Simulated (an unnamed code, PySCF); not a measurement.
Gas-phase reaction R1 → P1 + P2, each structure at its B3LYP-D3(BJ)/def2-SVP stationary point, reached from a drawn start (curvature not checked).
R1, Cl3Y (SMILES [Cl][Y]([Cl])[Cl]) (charge 0, multiplicity 1):
```xyz
4

Y      0.000     0.000    -0.002
Cl     2.448    -0.010    -0.008
Cl    -1.216     2.125    -0.001
Cl    -1.232    -2.115     0.012
```
P1, Cl2Y (SMILES [Cl][Y][Cl]) (charge 0, multiplicity 2):
```xyz
3

Y      0.0031     0.0043    -0.7107
Cl     2.1884    -0.0059     0.3648
Cl    -2.1915     0.0016     0.3458
```
P2: Cl atom, charge 0, multiplicity 2.

```csv
level,reaction energy (kJ/mol),cost
HF/def2-SVP,430.1,-
HF/def2-TZVPP,415.0,-
HF/def2-QZVPP,417.0,-
SVWN5/def2-TZVPP,551.8,×0.8
PBE/def2-TZVPP,509.9,×1
BLYP/def2-TZVPP,488.3,×2
r2SCAN/def2-TZVPP,518.4,×2
PBE0/def2-TZVPP,508.4,×0.7
M06-2X/def2-TZVPP,499.7,-
wB97X-V/def2-TZVPP,526.5,×4
wB97M-V/def2-TZVPP,523.7,×3
MP2/def2-SVP,519.5,-
MP2/def2-TZVPP,529.0,-
MP2/def2-QZVPP,539.0,-
SCS-MP2/def2-SVP,511.7,-
SCS-MP2/def2-QZVPP,531.7,-
CCSD/def2-SVP,501.5,-
CCSD/def2-QZVPP,514.0,-
CCSD(T)/def2-SVP,506.3,×0.9
CCSD(T)/def2-QZVPP,522.7,×20*
```

P less R. No zero-point or thermal terms; singlets are restricted closed shells; open shells are unrestricted; no spin–orbit coupling. The spin states of the d-block species are the ones drawn and need not be the lowest.

Correlated levels freeze the cores.

Programs: unnamed code (Gaussian basis) for Hartree–Fock, density functionals and correlated methods; PySCF for M06-2X. All values are computed, each at the level named. Elements past Kr take the def2 small-core potentials, without spin–orbit coupling.

Costs are rough ratios of core time to PBE/def2-TZVPP (about 17 s over the structures, on one shared machine); a dash marks a level with no comparable run of its own. A star marks coupled-cluster runs past 200 virtual orbitals, where the program's memory plan changes under this machine's limit, so their costs aren't comparable with smaller runs.

The unnamed code is a quantum-chemistry and plane-wave program.
